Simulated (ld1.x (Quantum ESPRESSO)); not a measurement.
LDA (PZ) TM dataset for Li, scalar-relativistic all-electron reference.

lithium, norm-conserving Troullier–Martins (Kleinman–Bylander form), made with ld1.x (Quantum ESPRESSO) 7.5 (LDA (PZ), scalar-relativistic). Core none, reference 1s2 2s1 2p0. Waves: 1s (bound): rc 0.65 bohr; 2p (bound, empty): rc 4.20 bohr. Local part: all-electron potential smoothed inside 1.15 bohr (lloc = -1). Core correction: none.

Occupied shells without a wave of their own: 2s. They enter only through the test configuration that unscreens the potential.

All-electron outer shells of the reference configuration (LDA (PZ), scalar-relativistic, ld1.x):

```tsv
shell	level (eV)	outermost node (bohr)	outermost maximum (bohr)
1s	-51.10	–	0.36
2s	-2.88	0.84	3.12
2p	-1.13	–	3.91
```

What the tests gave:

* Cutoffs needed: 180 Ry and over 300 Ry (the cutoffs (Ry, on a coarse ladder) from which the occupation-weighted sum of valence levels, in a spherical-Bessel basis at the reference potential, stays within 10 and 1 mRy of its value at 400 Ry)
* Ghost test: no extra level below or beside the all-electron valence levels (s, p, d, f tested) (spherical-Bessel basis up to 400 Ry, 20 bohr box)
* Largest excitation error: +41 meV (all-electron minus pseudo) for 1s1 2s1 2p0, out of 4 test configurations

Generation and tests took about 0.5 s on one core of a shared server CPU.
